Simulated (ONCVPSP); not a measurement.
# Before and after: ONCV potential for radium (Ra)

- Element: radium
- Generator: ONCVPSP 4.0.1
- Type: optimised norm-conserving Vanderbilt (ONCV)
- Functional: LDA (Perdew-Zunger)
- Relativity: scalar-relativistic
- Frozen core: [Xe] 4f14 5d10
- Valence charge: 10
- Reference configuration: 6s2 6p6 7s2
- Partial waves: 6s+7s: rc 2.95 bohr, ncon 5, nbas 9, qcut 4.5 1/bohr, 2 projectors; 6p: rc 2.10 bohr, ncon 3, nbas 7, qcut 4.5 1/bohr, 2 projectors, debl 3.1 Ha; d scattering state at 0.13 Ha: rc 3.05 bohr, ncon 4, nbas 8, qcut 3.7 1/bohr, 2 projectors, debl 1.1 Ha
- Local potential: polynomial inside 1.65 bohr (lpopt 5, dvloc0 0 Ha)
- Core correction: Teter function, fcfact 5.75, rcfact 1.55

In the d channel the program set the typed energies aside and used 0.050, 1.150 Ha.

All-electron outer shells of the reference configuration (LDA (Perdew-Zunger), scalar-relativistic, ld1.x):

| shell | level (eV) | outermost node (bohr) | outermost maximum (bohr) |
| --- | --- | --- | --- |
| 6s | -35.18 | 0.86 | 1.51 |
| 6p | -16.70 | 0.98 | 1.84 |
| 7s | -3.42 | 1.99 | 4.00 |

Change: local potential polynomial inside 1.65 bohr (lpopt 5, dvloc0 9 Ha).

Cutoffs: the cutoffs (Ha) at which the residual kinetic energy of the hardest occupied pseudo-wave falls to 1 and 0.1 mHa per electron; they do not see the model core or the augmentation charge, which bear on the density cutoff. Errors are all-electron minus pseudo energies relative to the spin-unpolarised reference configuration.

Task: What does the change do?

Result: The potential gets neither clearly harder nor softer (8.6 Ha and 17 Ha → 8.6 Ha and 17 Ha); both files keep a bound ghost (s); of the 4 tests that both files solve, the error grows in 3 and shrinks in 0 by more than 15 % and 0.3 meV (median size 2.2 → 3.6 meV).

| quantity | base | changed |
| --- | --- | --- |
| cutoff, loose | 8.6 Ha | 8.6 Ha |
| cutoff, tight | 17 Ha | 17 Ha |
| bound ghosts | s | s |
| GHOST(+) flags under 300 eV | p at 109.8 eV | s at 189.1 eV |
| error for 6s2 6p6 7s1, meV [ΔE 5.65 eV] | -1.8 | -3.0 |
| error for 6s2 6p6 7s0, meV [ΔE 16.00 eV] | -9.9 | -16 |
| error for 6s2 6p6 7s1.5, meV [ΔE 2.26 eV] | -0.5 | -0.7 |
| error for 6s2 6p6 6d0.5 7s1.5, meV [ΔE 1.00 eV] | -2.6 | -4.3 |
| s: phases at 2.99 bohr within 0.05 rad from the reference energy up to (Ha; the scan ends near 5) | 3.1 | 2.3 |
| p: phases at 2.14 bohr within 0.05 rad from the reference energy up to (Ha; the scan ends near 5) | 3.3 | 3.6 |
| d: phases at 3.10 bohr within 0.05 rad from the reference energy up to (Ha; the scan ends near 5) | n/a | n/a |
| rms error of d²Exc/dni dnj with the model core, mHa | 1.97 | 1.97 |

 A true bound ghost makes a file unfit for plane-wave use even where its test errors are small: the radial tests pick states by their node count and pass the ghost by.

Two timed runs behind this needed 4.4 s of wall time each, on one thread (processor not recorded).
